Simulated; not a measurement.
**Worked example: SnH(CH3)3 + SiH(CH3)2I → Sn(CH3)3I + SiH2(CH3)2**

Species: SnH(CH3)3, singlet; SiH(CH3)2I, singlet; Sn(CH3)3I (iodotrimethylstannane), singlet; SiH2(CH3)2 (dimethylsilane), singlet. The partners trade H for I: Sn–H and Si–I bonds give way to Sn–I and Si–H.

Shapes, held fixed at every level: PBE0-D4/def2-TZVP. Programs: an electronic-structure code. The zero-point and thermal change to 298 K, harmonic and unscaled (PBE0-D4/def2-TZVP), is +3.3 kJ/mol.

At CCSD(T)/def2-TZVPP; 1 Eh = 2625.50 kJ/mol:

| species | energy (Eh) |
| --- | --- |
| SnH(CH3)3 | -333.771268 |
| SiH(CH3)2I | -666.538225 |
| Sn(CH3)3I | -630.377348 |
| SiH2(CH3)2 | -369.945610 |

Work out ΔH(298 K) of the reaction at this level.


1. Products less reactants: (-630.377348) + (-369.945610) − [(-333.771268) + (-666.538225)] = -0.013465 Eh = -35.4 kJ/mol.
2. With the thermal change: -35.4 + (+3.3) = -32.1 kJ/mol.

Other levels give -47.0 (HF/def2-SVP) to -24.9 kJ/mol (SPW92/def2-TZVPP). No measured value is set beside it here. For atoms past krypton def2 sets carry core potentials with scalar relativity. Outer-core shells of I, Sn are correlated in most correlated rows, in sets that cover them unevenly.

Run times: 24 timed runs behind this (inputs of 11 to 14 atoms) took 1.2 s to 4.2 min of wall time each (median 6.5 s), on 2 to 4 threads of AMD EPYC 7R13 or Arm Neoverse V2 (where recorded), plus one NVIDIA H100 GPU for 6 of the runs. Some hosts and some GPUs were shared, so the times are rough. The program was a development build.
